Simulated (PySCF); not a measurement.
One ligand Y is varied and pulled off as a radical: Zn(Cl)1–Y. Gas-phase values, no solvent. One relaxed conformer stands for each flexible species; it need not be the lowest. Multiplicities are imposed; where one is given, others were not computed. All members: neutral, multiplicity 1. Level: B3LYP-D3(BJ)/def2-TZVP // r2SCAN-D4/def2-SVP (PySCF), beside PBE-D3(BJ)/def2-TZVP // r2SCAN-D4/def2-SVP (PySCF) at the same geometries. B3LYP has the VWN-RPA correlation part, as in Gaussian.  Orbital energies are measured against the vacuum level.

```json
[
 {"species": "[Zn(Cl)(F)]", "HOMO, PBE (eV)": "-7.97", "HOMO, B3LYP-D3(BJ) (eV)": "-9.13"},
 {"species": "[Zn(Cl)(Br)]", "HOMO, PBE (eV)": "-7.47", "HOMO, B3LYP-D3(BJ) (eV)": "-8.48"},
 {"species": "[Zn(Cl)(CH3)]", "HOMO, PBE (eV)": "-7.28", "HOMO, B3LYP-D3(BJ) (eV)": "withheld"},
 {"species": "[Zn(Cl)(OH)]", "HOMO, PBE (eV)": "-7.03", "HOMO, B3LYP-D3(BJ) (eV)": "-8.37"},
 {"species": "[Zn(Cl)(OCH3)]", "HOMO, PBE (eV)": "-6.25", "HOMO, B3LYP-D3(BJ) (eV)": "-7.53"},
 {"species": "[Zn(Cl)(NH2)]", "HOMO, PBE (eV)": "-6.06", "HOMO, B3LYP-D3(BJ) (eV)": "-7.18"},
 {"species": "[Zn(Cl)(N(CH3)2)]", "HOMO, PBE (eV)": "-4.91", "HOMO, B3LYP-D3(BJ) (eV)": "-5.95"}
]
```

Problem. Fit y = a + b·x, y being the HOMO at the first level, to the 6 complete rows by least squares, with x = the PBE value in eV. Give a, b and the rms residual, and predict the withheld value.

Solution. Means of the 6 rows: x̄ = -6.615, ȳ = -7.7733 eV. Σ(x − x̄)² = 6.0875 and Σ(x − x̄)(y − ȳ) = 6.217, so b = 1.021 and a = ȳ − b·x̄ = -1.019 eV. The rms residual is 0.117 eV. At x = -7.28 the line gives -8.45 eV. The run for [Zn(Cl)(CH3)] gave -8.38 eV, so the line is off by 0.07 eV, within twice the rms residual.

Codes: PySCF.
